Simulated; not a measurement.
A relaxation, step by step

CH7NSSi, singlet, PBE0-D4/def2-TZVP. Settings:

```yaml
hamiltonian: {xc: pbe0, dispersion: d4}
relax: {f_tol: 0.005, max_steps: 200}
```

Start, a step off a saddle point along its unstable mode:

```xyz
11
angstrom
Si 0.6481 0.1591 0.1834
S 0.2743 -0.9077 -1.9058
N 0.3880 1.6183 -0.5932
H 0.1754 0.7735 -1.6294
H 1.9974 -0.2899 0.6364
C -0.6790 -0.5235 1.2694
H -1.0318 -1.1447 -1.7259
H 1.0847 2.3287 -0.6901
H -0.5884 -1.6132 1.2951
H -0.6118 -0.1512 2.2934
H -1.6570 -0.2495 0.8665
```

| step | energy less the last (meV) | largest force component (eV/Å) |
| --- | --- | --- |
| 1 | 2242.4 | 2.599 |
| 3 | 950.2 | 2.069 |
| 5 | 255.9 | 0.665 |
| 7 | 90.2 | 0.554 |
| 9 | 59.3 | 0.750 |
| 11 | 28.6 | 0.151 |
| 13 | 22.1 | 0.073 |
| 15 | 15.8 | 0.342 |
| 17 (rejected trial) | 12.7 | 0.181 |
| 19 | 2.5 | 0.103 |
| 21 (rejected trial) | 1.9 | 0.099 |
| 23 | 0.9 | 0.057 |
| 25 | 0.4 | 0.057 |
| 27 | 0.1 | 0.024 |
| 29 | 0.0 | 0.009 |
| 31 | 0.0 | 0.011 |
| 32 | 0.0 | 0.003 |

Step 25, positions (Å) and forces (eV/Å):

| atom | x | y | z | Fx | Fy | Fz |
| --- | --- | --- | --- | --- | --- | --- |
| Si1 | 0.504 | -0.051 | -0.147 | -0.004 | -0.018 | 0.003 |
| S2 | 0.036 | -1.125 | -1.960 | -0.013 | -0.049 | 0.024 |
| N3 | 0.608 | 1.625 | -0.481 | -0.011 | 0.016 | -0.009 |
| H4 | -0.191 | 2.124 | -0.841 | 0.013 | -0.006 | 0.009 |
| H5 | 1.848 | -0.460 | 0.338 | -0.003 | 0.002 | 0.007 |
| C6 | -0.808 | -0.402 | 1.125 | 0.008 | 0.004 | -0.010 |
| H7 | -0.225 | -2.297 | -1.352 | 0.014 | 0.057 | -0.023 |
| H8 | 1.465 | 2.007 | -0.846 | -0.007 | -0.008 | -0.001 |
| H9 | -0.884 | -1.474 | 1.326 | 0.000 | 0.006 | -0.001 |
| H10 | -0.569 | 0.109 | 2.061 | -0.001 | -0.002 | 0.000 |
| H11 | -1.785 | -0.057 | 0.777 | 0.005 | -0.003 | 0.001 |

Step 27, positions (Å) and forces (eV/Å):

```csv
atom,x,y,z,Fx,Fy,Fz
Si1,0.501,-0.054,-0.147,0.002,-0.003,0.005
S2,0.029,-1.122,-1.963,-0.004,-0.024,0.007
N3,0.610,1.622,-0.478,0.008,0.010,-0.005
H4,-0.195,2.132,-0.806,0.015,-0.009,0.003
H5,1.841,-0.474,0.337,-0.002,0.001,-0.002
C6,-0.811,-0.396,1.126,0.000,0.008,0.000
H7,-0.183,-2.306,-1.361,0.004,0.021,-0.010
H8,1.458,1.993,-0.876,-0.021,-0.002,0.003
H9,-0.896,-1.466,1.326,0.001,-0.001,-0.002
H10,-0.568,0.113,2.062,-0.001,-0.002,0.001
H11,-1.786,-0.043,0.780,-0.002,0.000,0.000
```

Step 29, positions (Å) and forces (eV/Å):

```json
{"atom": "Si1", "x": "0.499", "y": "-0.056", "z": "-0.147", "Fx": "0.001", "Fy": "-0.002", "Fz": "0.002"}
{"atom": "S2", "x": "0.025", "y": "-1.122", "z": "-1.964", "Fx": "0.000", "Fy": "0.006", "Fz": "-0.002"}
{"atom": "N3", "x": "0.613", "y": "1.621", "z": "-0.474", "Fx": "0.009", "Fy": "0.004", "Fz": "-0.007"}
{"atom": "H4", "x": "-0.199", "y": "2.136", "z": "-0.778", "Fx": "0.002", "Fy": "-0.004", "Fz": "0.001"}
{"atom": "H5", "x": "1.838", "y": "-0.485", "z": "0.334", "Fx": "0.000", "Fy": "-0.001", "Fz": "-0.001"}
{"atom": "C6", "x": "-0.814", "y": "-0.390", "z": "1.126", "Fx": "-0.003", "Fy": "-0.002", "Fz": "0.002"}
{"atom": "H7", "x": "-0.152", "y": "-2.313", "z": "-1.367", "Fx": "0.000", "Fy": "-0.003", "Fz": "0.002"}
{"atom": "H8", "x": "1.450", "y": "1.986", "z": "-0.900", "Fx": "-0.009", "Fy": "0.001", "Fz": "0.003"}
{"atom": "H9", "x": "-0.906", "y": "-1.460", "z": "1.323", "Fx": "0.000", "Fy": "0.000", "Fz": "-0.001"}
{"atom": "H10", "x": "-0.567", "y": "0.114", "z": "2.064", "Fx": "0.000", "Fy": "0.001", "Fz": "-0.001"}
{"atom": "H11", "x": "-1.786", "y": "-0.029", "z": "0.781", "Fx": "0.000", "Fy": "0.001", "Fz": "0.000"}
```

Last step (32):

```xyz
11
angstrom
Si 0.4974 -0.0588 -0.1471
S 0.0198 -1.1207 -1.9649
N 0.6147 1.6189 -0.4716
H -0.2010 2.1370 -0.7580
H 1.8342 -0.4959 0.3321
C -0.8166 -0.3847 1.1276
H -0.1233 -2.3194 -1.3741
H 1.4430 1.9809 -0.9164
H -0.9158 -1.4552 1.3222
H -0.5658 0.1157 2.0663
H -1.7868 -0.0177 0.7837
```

The run took about 65 s on 4 CPU threads of an Arm Neoverse V2 (shared host).
